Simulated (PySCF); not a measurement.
SMILES C=CCB(N)[AsH2], C3H9AsBN

Molfile (atoms numbered from 1):
```
C3H9AsBN
     RDKit          3D

 15 14  0  0  0  0  0  0  0  0999 V2000
    2.5945    0.3946    0.0022 C   0  0  0  0  0  0  0  0  0  0  0  0
    1.3589    0.7605   -0.2843 C   0  0  0  0  0  0  0  0  0  0  0  0
    0.3728   -0.0567   -1.0534 C   0  0  0  0  0  0  0  0  0  0  0  0
   -0.9201   -0.3704   -0.1685 B   0  0  0  0  0  0  0  0  0  0  0  0
   -1.3590   -1.6773   -0.0743 N   0  0  0  0  0  0  0  0  0  0  0  0
   -1.8536    1.1139    0.8617 As  0  0  0  0  0  3  0  0  0  0  0  0
    2.9999   -0.5472   -0.3320 H   0  0  0  0  0  0  0  0  0  0  0  0
    3.2591    1.0198    0.5742 H   0  0  0  0  0  0  0  0  0  0  0  0
    0.9839    1.7192    0.0674 H   0  0  0  0  0  0  0  0  0  0  0  0
    0.0558    0.5306   -1.9237 H   0  0  0  0  0  0  0  0  0  0  0  0
    0.8580   -0.9601   -1.4318 H   0  0  0  0  0  0  0  0  0  0  0  0
   -2.1632   -1.9579    0.4665 H   0  0  0  0  0  0  0  0  0  0  0  0
   -0.9089   -2.4586   -0.5257 H   0  0  0  0  0  0  0  0  0  0  0  0
   -3.2295    0.5300    0.6558 H   0  0  0  0  0  0  0  0  0  0  0  0
   -2.0530    1.9675   -0.3617 H   0  0  0  0  0  0  0  0  0  0  0  0
  1  2  2  0
  2  3  1  0
  3  4  1  0
  4  5  1  0
  4  6  1  0
  1  7  1  0
  1  8  1  0
  2  9  1  0
  3 10  1  0
  3 11  1  0
  5 12  1  0
  5 13  1  0
  6 14  1  0
  6 15  1  0
M  END
```

Computed with GIAO B3LYP/pcSseg-1 magnetisability, rotational g tensor and spin-rotation constants, non-relativistic, gas phase in PySCF. Geometry: GFN2-xTB.

The calculation is non-relativistic, which matters for the atoms heavier than Zn.

What are the magnetisability and the molar susceptibility?

Isotropic -1304 × 10⁻³⁰ J/T², or -78.5 × 10⁻⁶ cm³/mol; principal values -1397, -1324, -1191 × 10⁻³⁰ J/T², anisotropy 181 × 10⁻³⁰ J/T² (root of half the summed squared differences of the principal values). The susceptibility is in cgs units.

Split it along the inertial axes a, b, c into diamagnetic and paramagnetic parts about the centre of mass, with the quadrupole moment.


```tsv
axis	χ (10⁻⁶ cm³/mol)	diamagnetic (10⁻⁶ cm³/mol)	paramagnetic (10⁻⁶ cm³/mol)	summed x² of all electrons (Å²)	quadrupole Θ (D Å)
a	-78.4	-477.6	399.1	219.0	-4.51
b	-73.1	-1035.2	962.1	87.6	+8.15
c	-84.1	-1300.6	1216.5	25.0	-3.64
```
Anisotropies 2χaa − χbb − χcc = +0.4 and 2χbb − χaa − χcc = +16.4 × 10⁻⁶ cm³/mol. Θ is traceless in Buckingham's convention.

And the rotational g tensor?


| axis | rotational constant (GHz) | g | nuclear part | electronic part |
| --- | --- | --- | --- | --- |
| a | 3.2360 | -0.0109 | 0.5959 | -0.6068 |
| b | 1.2494 | -0.0117 | 0.5530 | -0.5647 |
| c | 0.9720 | -0.0009 | 0.5546 | -0.5555 |

Asymmetric top; isotopes 75As, 11B, 12C, 1H, 14N; no vibrational averaging.

Timing: the PySCF run behind this (15 atoms in its input) needed 31 s on one thread of Intel Xeon Platinum 8488C, with a peak memory of 0.82 GiB. The host was shared, so the time is rough.
